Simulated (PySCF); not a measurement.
Isomers of C8H7OP.

All values: PBE0/pcSseg-1 (PySCF) at GFN2-xTB geometries, gas phase, one conformer each.

**Question.** Rank by the lowest Hirshfeld charge on any atom, lowest value first.
A. `O=[P@@H]1C=CC2=CC=CC=C21`
B. `Cc1oc2ccccc2p1`
C. `[CH3:1][O:2][c:3]1[cH:4][cH:5][c:6]([C:7]#[P:8])[cH:9][cH:10]1` with C1–O2–C3–C4 180°
D. `[CH2:1]=[CH:2][CH:3]=[C:4]=[P:5][c:6]1[cH:7][cH:8][cH:9][o:10]1` with C1–C2–C3–C4 -178°, C4–P5–C6–C7 179°
E. `[CH:1]#[C:2][P@H:3](=[O:4])[c:5]1[cH:6][cH:7][cH:8][cH:9][cH:10]1` with C2–P3–C5–C6 -53°

**Answer.** A (-0.400 e), E (-0.384 e), B (-0.122 e), C (-0.101 e), D (-0.091 e).

**Question.** Rank by HOMO energy, lowest first.
A. `[CH3:1][c:2]1[cH:3][cH:4][c:5]([P:6]=[C:7]=[O:8])[cH:9][cH:10]1` with C4–C5–P6–C7 0°
B. `[CH:1]#[C:2][P@H:3](=[O:4])[c:5]1[cH:6][cH:7][cH:8][cH:9][cH:10]1` with C2–P3–C5–C6 -53°
C. `[O:1]=[P@@H:2]1[CH:3]=[C:4]1[c:5]1[cH:6][cH:7][cH:8][cH:9][cH:10]1` with C3–C4–C5–C6 -171°
D. `[O:1]=[C:2]=[P:3][CH2:4][c:5]1[cH:6][cH:7][cH:8][cH:9][cH:10]1` with C2–P3–C4–C5 -47°, P3–C4–C5–C6 101°
E. `[CH3:1][c:2]1[cH:3][cH:4][cH:5][c:6]([P:7]=[C:8]=[O:9])[cH:10]1` with C5–C6–P7–C8 28°
F. `O=[P@@H]1C=CC2=CC=CC=C21`

**Answer.** B (-7.83 eV), C (-7.31 eV), F (-7.14 eV), D (-6.51 eV), E (-6.36 eV), A (-6.22 eV).

**Question.** Rank by LUMO energy, highest first.
A. `[O:1]=[P@@H:2]1[CH:3]=[C:4]1[c:5]1[cH:6][cH:7][cH:8][cH:9][cH:10]1` with C3–C4–C5–C6 -171°
B. `[CH:1]#[C:2][P@H:3](=[O:4])[c:5]1[cH:6][cH:7][cH:8][cH:9][cH:10]1` with C2–P3–C5–C6 -53°
C. `[CH2:1]=[CH:2][CH:3]=[C:4]=[P:5][c:6]1[cH:7][cH:8][cH:9][o:10]1` with C1–C2–C3–C4 -178°, C4–P5–C6–C7 179°
D. `[CH:1]#[C:2][c:3]1[p:4][c:5]([CH3:6])[o:7][c:8]1[CH:9]=[CH2:10]` with O7–C8–C9–C10 0°
E. `[CH3:1][c:2]1[cH:3][cH:4][c:5]([P:6]=[C:7]=[O:8])[cH:9][cH:10]1` with C4–C5–P6–C7 0°

**Answer.** B (-1.17 eV), D (-1.46 eV), C (-1.62 eV), A (-1.83 eV), E (-2.06 eV).

All values together:

```json
{"SMILES": "C=CC=C=Pc1ccco1", "μ (D)": "1.44", "HOMO (eV)": "-6.33", "LUMO (eV)": "-1.62", "lowest IAO charge (e)": "-0.309 (C)", "highest IAO charge (e)": "+0.394 (P)", "lowest Hirshfeld charge (e)": "-0.091 (C)", "highest Hirshfeld charge (e)": "+0.085 (P)"}
{"SMILES": "O=[P@@H]1C=Cc2ccccc21", "μ (D)": "4.56", "HOMO (eV)": "-7.14", "LUMO (eV)": "-2.03", "lowest IAO charge (e)": "-0.896 (O)", "highest IAO charge (e)": "+1.413 (P)", "lowest Hirshfeld charge (e)": "-0.400 (O)", "highest Hirshfeld charge (e)": "+0.398 (P)"}
{"SMILES": "C#Cc1pc(C)oc1C=C", "μ (D)": "1.59", "HOMO (eV)": "-6.26", "LUMO (eV)": "-1.46", "lowest IAO charge (e)": "-0.437 (C)", "highest IAO charge (e)": "+0.280 (P)", "lowest Hirshfeld charge (e)": "-0.121 (C)", "highest Hirshfeld charge (e)": "+0.093 (H)"}
{"SMILES": "Cc1oc2ccccc2p1", "μ (D)": "1.00", "HOMO (eV)": "-6.34", "LUMO (eV)": "-1.16", "lowest IAO charge (e)": "-0.437 (C)", "highest IAO charge (e)": "+0.235 (P)", "lowest Hirshfeld charge (e)": "-0.122 (C)", "highest Hirshfeld charge (e)": "+0.060 (C)"}
{"SMILES": "Cc1ccc(P=C=O)cc1", "μ (D)": "2.49", "HOMO (eV)": "-6.22", "LUMO (eV)": "-2.06", "lowest IAO charge (e)": "-0.426 (C)", "highest IAO charge (e)": "+0.202 (P)", "lowest Hirshfeld charge (e)": "-0.121 (O)", "highest Hirshfeld charge (e)": "+0.129 (C)"}
{"SMILES": "Cc1cccc(P=C=O)c1", "μ (D)": "2.39", "HOMO (eV)": "-6.36", "LUMO (eV)": "-1.98", "lowest IAO charge (e)": "-0.426 (C)", "highest IAO charge (e)": "+0.193 (P)", "lowest Hirshfeld charge (e)": "-0.122 (O)", "highest Hirshfeld charge (e)": "+0.131 (C)"}
{"SMILES": "Cc1ccccc1P=C=O", "μ (D)": "1.93", "HOMO (eV)": "-6.33", "LUMO (eV)": "-2.09", "lowest IAO charge (e)": "-0.433 (C)", "highest IAO charge (e)": "+0.188 (P)", "lowest Hirshfeld charge (e)": "-0.120 (C)", "highest Hirshfeld charge (e)": "+0.132 (C)"}
{"SMILES": "O=C=PCc1ccccc1", "μ (D)": "1.72", "HOMO (eV)": "-6.51", "LUMO (eV)": "-1.91", "lowest IAO charge (e)": "-0.393 (C)", "highest IAO charge (e)": "+0.172 (C)", "lowest Hirshfeld charge (e)": "-0.123 (O)", "highest Hirshfeld charge (e)": "+0.123 (C)"}
{"SMILES": "COc1ccc(C#P)cc1", "μ (D)": "3.51", "HOMO (eV)": "-6.27", "LUMO (eV)": "-1.69", "lowest IAO charge (e)": "-0.318 (O)", "highest IAO charge (e)": "+0.215 (C)", "lowest Hirshfeld charge (e)": "-0.101 (O)", "highest Hirshfeld charge (e)": "+0.085 (C)"}
{"SMILES": "C#C[P@H](=O)c1ccccc1", "μ (D)": "4.37", "HOMO (eV)": "-7.83", "LUMO (eV)": "-1.17", "lowest IAO charge (e)": "-0.900 (O)", "highest IAO charge (e)": "+1.455 (P)", "lowest Hirshfeld charge (e)": "-0.384 (O)", "highest Hirshfeld charge (e)": "+0.421 (P)"}
{"SMILES": "O=[P@@H]1C=C1c1ccccc1", "μ (D)": "4.62", "HOMO (eV)": "-7.31", "LUMO (eV)": "-1.83", "lowest IAO charge (e)": "-0.884 (O)", "highest IAO charge (e)": "+1.351 (P)", "lowest Hirshfeld charge (e)": "-0.392 (O)", "highest Hirshfeld charge (e)": "+0.364 (P)"}
```

Conformers: `[CH2:1]=[CH:2][CH:3]=[C:4]=[P:5][c:6]1[cH:7][cH:8][cH:9][o:10]1` with C1–C2–C3–C4 -178°, C4–P5–C6–C7 179°; `[CH:1]#[C:2][c:3]1[p:4][c:5]([CH3:6])[o:7][c:8]1[CH:9]=[CH2:10]` with O7–C8–C9–C10 0°; `[CH3:1][c:2]1[cH:3][cH:4][c:5]([P:6]=[C:7]=[O:8])[cH:9][cH:10]1` with C4–C5–P6–C7 0°; `[CH3:1][c:2]1[cH:3][cH:4][cH:5][c:6]([P:7]=[C:8]=[O:9])[cH:10]1` with C5–C6–P7–C8 28°; `[CH3:1][c:2]1[cH:3][cH:4][cH:5][cH:6][c:7]1[P:8]=[C:9]=[O:10]` with C6–C7–P8–C9 0°; `[O:1]=[C:2]=[P:3][CH2:4][c:5]1[cH:6][cH:7][cH:8][cH:9][cH:10]1` with C2–P3–C4–C5 -47°, P3–C4–C5–C6 101°; `[CH3:1][O:2][c:3]1[cH:4][cH:5][c:6]([C:7]#[P:8])[cH:9][cH:10]1` with C1–O2–C3–C4 180°; `[CH:1]#[C:2][P@H:3](=[O:4])[c:5]1[cH:6][cH:7][cH:8][cH:9][cH:10]1` with C2–P3–C5–C6 -53°; `[O:1]=[P@@H:2]1[CH:3]=[C:4]1[c:5]1[cH:6][cH:7][cH:8][cH:9][cH:10]1` with C3–C4–C5–C6 -171°.

Run times: 11 timed runs behind this (PBE0/pcSseg-1 NMR shielding; inputs of 17 atoms) needed 33 s to 2.1 min of wall time each (median 49 s), on one thread of various Arm Neoverse and Intel Xeon processors (where recorded). Some hosts were shared with other jobs.
